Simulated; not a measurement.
# Molecular dynamics of C2H7NSi2

Input file:

```yaml
crystal:
  periodic: [false, false, false]
  atoms:
    - { symbol: "N", position_ang: [-1.752648, 1.338735, 1.079777] }
    - { symbol: C, position_ang: [-0.926274, 0.216158, 0.784186] }
    - { symbol: C, position_ang: [-1.05081, -1.056582, 0.506184] }
    - { symbol: Si, position_ang: [0.634867, -0.524662, 0.343947] }
    - { symbol: Si, position_ang: [1.668177, -0.17357, -1.618487] }
    - { symbol: H, position_ang: [-2.635744, 1.04198, 1.520029] }
    - { symbol: H, position_ang: [-1.284061, 1.984737, 1.72999] }
    - { symbol: H, position_ang: [-1.832544, -1.792772, 0.447938] }
    - { symbol: H, position_ang: [1.532817, -0.800917, 1.418294] }
    - { symbol: H, position_ang: [2.567846, 0.925796, -1.525433] }
    - { symbol: H, position_ang: [2.423505, -1.318749, -1.999337] }
    - { symbol: H, position_ang: [0.731969, 0.104546, -2.653088] }
basis:
  gaussian: { orbitals: STO-3G }
hamiltonian:
  xc: hf
md:
  timestep: 1.0
  n_steps: 266
  ensemble: nvt_nose_hoover
  temperature: 500.0
  initial_velocities: maxwell_boltzmann
  seed: 47509
  nose_hoover: { tau: 300.0, chain_length: 5 }
scf:
  lower_state_search: "off"
```

Command:

```bash
$ dft run input.yaml --threads 1 --pin off --max-ram 2048MiB --backend cpu --events-out ev --progress --plain --runs-dir out
```

It starts from a relaxed structure.

Output, in part (one step line in 9, the closing report, with atoms numbered from 0):

```
md step     0: t =     0.00 fs  T =   500.0 K  F+E_penalty+E_count = -19149.69614927 eV  E_kin = 0.646300 eV  conserved = -19149.04984928 eV  (26 SCF iters)
md step     9: t =     9.00 fs  T =   208.9 K  F+E_penalty+E_count = -19149.31495943 eV  E_kin = 0.270039 eV  conserved = -19149.04498815 eV  (21 SCF iters)
md step    18: t =    18.00 fs  T =   319.8 K  F+E_penalty+E_count = -19149.45948702 eV  E_kin = 0.413394 eV  conserved = -19149.04651608 eV  (21 SCF iters)
md step    27: t =    27.00 fs  T =   299.9 K  F+E_penalty+E_count = -19149.43173625 eV  E_kin = 0.387689 eV  conserved = -19149.04524807 eV  (21 SCF iters)
md step    36: t =    36.00 fs  T =   183.8 K  F+E_penalty+E_count = -19149.27840731 eV  E_kin = 0.237565 eV  conserved = -19149.04279466 eV  (21 SCF iters)
md step    45: t =    45.00 fs  T =   311.9 K  F+E_penalty+E_count = -19149.44338596 eV  E_kin = 0.403141 eV  conserved = -19149.04342946 eV  (21 SCF iters)
md step    54: t =    54.00 fs  T =   182.0 K  F+E_penalty+E_count = -19149.27066874 eV  E_kin = 0.235244 eV  conserved = -19149.04017665 eV  (20 SCF iters)
md step    63: t =    63.00 fs  T =   216.4 K  F+E_penalty+E_count = -19149.31393370 eV  E_kin = 0.279668 eV  conserved = -19149.04037877 eV  (20 SCF iters)
md step    72: t =    72.00 fs  T =   262.1 K  F+E_penalty+E_count = -19149.36794528 eV  E_kin = 0.338756 eV  conserved = -19149.03773615 eV  (20 SCF iters)
md step    81: t =    81.00 fs  T =   230.7 K  F+E_penalty+E_count = -19149.32543719 eV  E_kin = 0.298168 eV  conserved = -19149.03815286 eV  (21 SCF iters)
md step    90: t =    90.00 fs  T =   223.8 K  F+E_penalty+E_count = -19149.31313937 eV  E_kin = 0.289239 eV  conserved = -19149.03758039 eV  (21 SCF iters)
md step    99: t =    99.00 fs  T =   296.1 K  F+E_penalty+E_count = -19149.40615047 eV  E_kin = 0.382753 eV  conserved = -19149.04035815 eV  (20 SCF iters)
md step   108: t =   108.00 fs  T =   244.3 K  F+E_penalty+E_count = -19149.33618466 eV  E_kin = 0.315725 eV  conserved = -19149.04097702 eV  (21 SCF iters)
md step   117: t =   117.00 fs  T =   297.1 K  F+E_penalty+E_count = -19149.40113211 eV  E_kin = 0.384009 eV  conserved = -19149.04171396 eV  (20 SCF iters)
md step   126: t =   126.00 fs  T =   301.0 K  F+E_penalty+E_count = -19149.40385275 eV  E_kin = 0.389123 eV  conserved = -19149.04397716 eV  (21 SCF iters)
md step   135: t =   135.00 fs  T =   257.9 K  F+E_penalty+E_count = -19149.34363237 eV  E_kin = 0.333380 eV  conserved = -19149.04402289 eV  (20 SCF iters)
md step   144: t =   144.00 fs  T =   336.8 K  F+E_penalty+E_count = -19149.44232963 eV  E_kin = 0.435364 eV  conserved = -19149.04583841 eV  (21 SCF iters)
md step   153: t =   153.00 fs  T =   346.1 K  F+E_penalty+E_count = -19149.44897846 eV  E_kin = 0.447408 eV  conserved = -19149.04670396 eV  (21 SCF iters)
md step   162: t =   162.00 fs  T =   281.7 K  F+E_penalty+E_count = -19149.36064349 eV  E_kin = 0.364088 eV  conserved = -19149.04700797 eV  (20 SCF iters)
md step   171: t =   171.00 fs  T =   342.4 K  F+E_penalty+E_count = -19149.43199152 eV  E_kin = 0.442635 eV  conserved = -19149.04612623 eV  (21 SCF iters)
md step   180: t =   180.00 fs  T =   245.5 K  F+E_penalty+E_count = -19149.29797260 eV  E_kin = 0.317336 eV  conserved = -19149.04365094 eV  (21 SCF iters)
md step   189: t =   189.00 fs  T =   323.3 K  F+E_penalty+E_count = -19149.39149783 eV  E_kin = 0.417877 eV  conserved = -19149.04299346 eV  (20 SCF iters)
md step   198: t =   198.00 fs  T =   255.5 K  F+E_penalty+E_count = -19149.29581963 eV  E_kin = 0.330310 eV  conserved = -19149.04193606 eV  (21 SCF iters)
md step   207: t =   207.00 fs  T =   194.3 K  F+E_penalty+E_count = -19149.20976831 eV  E_kin = 0.251143 eV  conserved = -19149.04041721 eV  (21 SCF iters)
md step   216: t =   216.00 fs  T =   357.7 K  F+E_penalty+E_count = -19149.41378102 eV  E_kin = 0.462363 eV  conserved = -19149.04078125 eV  (21 SCF iters)
md step   225: t =   225.00 fs  T =   288.1 K  F+E_penalty+E_count = -19149.31282845 eV  E_kin = 0.372379 eV  conserved = -19149.03946166 eV  (20 SCF iters)
md step   234: t =   234.00 fs  T =   340.9 K  F+E_penalty+E_count = -19149.37031414 eV  E_kin = 0.440689 eV  conserved = -19149.03756761 eV  (21 SCF iters)
md step   243: t =   243.00 fs  T =   307.8 K  F+E_penalty+E_count = -19149.31698034 eV  E_kin = 0.397871 eV  conserved = -19149.03758183 eV  (20 SCF iters)
md step   252: t =   252.00 fs  T =   264.8 K  F+E_penalty+E_count = -19149.25199073 eV  E_kin = 0.342288 eV  conserved = -19149.03624084 eV  (21 SCF iters)
md step   261: t =   261.00 fs  T =   308.1 K  F+E_penalty+E_count = -19149.29986584 eV  E_kin = 0.398298 eV  conserved = -19149.03770519 eV  (21 SCF iters)
md step   266: t =   266.00 fs  T =   401.6 K  F+E_penalty+E_count = -19149.41959041 eV  E_kin = 0.519119 eV  conserved = -19149.04234281 eV  (20 SCF iters)
Total energy: -19149.41959041 eV, -703.7281900049 hartree
Atom 0 at    -1.909760     1.196964     0.854650 Å, force     0.297911     0.379300    -0.305604 eV/Å
Atom 1 at    -0.917764     0.200815     0.711423 Å, force     0.503087    -1.557154    -0.400655 eV/Å
Atom 2 at    -0.847962    -1.115751     0.595336 Å, force     0.347821     2.476165     0.647567 eV/Å
Atom 3 at     0.751903    -0.420608     0.450655 Å, force    -0.689635     0.904213    -0.203132 eV/Å
Atom 4 at     1.559914    -0.180824    -1.605649 Å, force     0.474349    -0.430174    -0.895194 eV/Å
Atom 5 at    -2.703877     0.867283     1.407296 Å, force    -0.266976     0.101847     0.222582 eV/Å
Atom 6 at    -1.557238     2.095927     1.225161 Å, force    -0.144367    -0.519098     0.031121 eV/Å
Atom 7 at    -1.464473    -1.938528     0.690648 Å, force    -1.393066    -1.720118     0.067043 eV/Å
Atom 8 at     1.520898    -0.290894     1.618874 Å, force     0.860046    -0.163471     0.269237 eV/Å
Atom 9 at     0.804202    -0.979075    -2.512547 Å, force    -0.144635    -0.023880     0.195406 eV/Å
Atom 10 at     1.416955     1.146602    -2.069317 Å, force     0.116035     0.377648     0.050643 eV/Å
Atom 11 at     2.907609    -0.595865    -1.819481 Å, force     0.039431     0.174722     0.320987 eV/Å
Dipole moment:     0.197972     0.102261     0.306557 e Å
```

The run went to its last step. The conserved energy stayed within 1.2 meV per atom of its start (net change 0.63 meV per atom), so the integration is sound. The mean temperature of the second half is 40 % below the set value. A run of 0.27 ps of so small a system gives no equilibrium averages. Limits of this set-up: minimal basis.

The same pairs are bonded in the first frame and the last. Pairs count as bonded within 1.25 times the sum of covalent radii (0.12 Å more for H–H).

Last frame:

```xyz
12
Properties=species:S:1:pos:R:3
N -1.910 1.197 0.855
C -0.918 0.201 0.711
C -0.848 -1.116 0.595
Si 0.752 -0.421 0.451
Si 1.560 -0.181 -1.606
H -2.704 0.867 1.407
H -1.557 2.096 1.225
H -1.464 -1.938 0.691
H 1.521 -0.291 1.619
H 0.804 -0.979 -2.513
H 1.417 1.147 -2.069
H 2.908 -0.596 -1.819
```

Run time: 11 min on 1 thread of Intel(R) Xeon(R) Processor @ 2.50GHz (Skylake/Cascade Lake), with other jobs on the host, peak memory 0.098 GiB.
